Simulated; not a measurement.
Reactions of CH₆BFSi (`BC[SiH2]F`).

Program: an electronic-structure code. Geometries: PBE0-D4/def2-TZVP. ΔE: electronic, gas phase. CBS: MP2 limit from def2 TZ/QZ plus the TZ coupled-cluster correction, frozen cores. This one scheme is used for every species, atoms too. DFT in def2-TZVPP. Open shells (•) are unrestricted, without spin–orbit coupling. Spin–orbit coupling would lower the free atoms: a little for B, C, F, Si. def2 core potentials past Kr. For As, Ge, I, Sn outer-core shells are correlated without core-valence functions, so the limit isn't a true one: a few kJ/mol of doubt a bond, and 10 to 20 or more in all where bonds break to atoms. Scalar relativity is left out up to krypton. One conformer a species, not always the lowest.

```tsv
reaction	PBE-D4 (kJ/mol)	MP2/CBS(def2) (kJ/mol)	ωB97X-V (kJ/mol)	CCSD(T)/CBS(def2) (kJ/mol)
`BC[SiH2]F` + `C[AsH][SiH3]` → `B[SiH2][AsH]C` + `C[SiH2]F`	26	38	34	33
`BC[SiH2]F` → `CB(F)[SiH3]`	-2	35	15	23
`BC[SiH2]F` + `[CH3][SnH2][CH2]Cl` → `BC[SiH](F)Cl` + `[CH3][SnH2][CH3]`	-179	-190	-182	-184
`BC[SiH2]F` + `CB(Cl)[SiH2]O` → `BC[SiH2]Cl` + `CB(F)[SiH2]O`	-7	2	-6	-1
`BC[SiH2]F` + `F[SiH](F)[GeH3]` → `F[SiH2][SiH](F)F` + `B[CH2][GeH3]`	42	44	45	43
`BC[SiH2]F` + `C=N` → `BCN=C` + `F[SiH3]`	76	82	76	81
`BC[SiH2]F` + HI → `F[SiH2]I` + `BC`	-66	-75	-65	-68
`BC[SiH2]F` → B• + C• + F• + 6 H• + Si•	3617	3646	3617	3603
`BC[SiH2]F` + `C[NH][GeH3]` → `C[N]([GeH3])[SiH2]F` + `BC`	-58	-68	-64	-66
`BC[SiH2]F` + `BC([SiH3])[SiH2]Cl` → `BC([SiH3])[SiH2]F` + `BC[SiH2]Cl`	0	0	-1	0
```

Largest T1 diagnostic: 0.014, for B•.

Wall times of runs on species here (2 to 13 atoms): PBE-D4/def2-TZVPP single point (24 runs), 0.4 to 7 s each on 2 to 4 threads, plus one NVIDIA H100 GPU for one of the runs; PBE0-D4/def2-TZVP vibrational analysis (19 runs), 3.6 s to 2.9 min each on 2 to 4 threads, plus one NVIDIA H100 GPU for one of the runs. They ran on various AMD EPYC, Arm Neoverse and Intel Xeon processors (where recorded). Some hosts and some GPUs were shared with other jobs. The program was a development build.
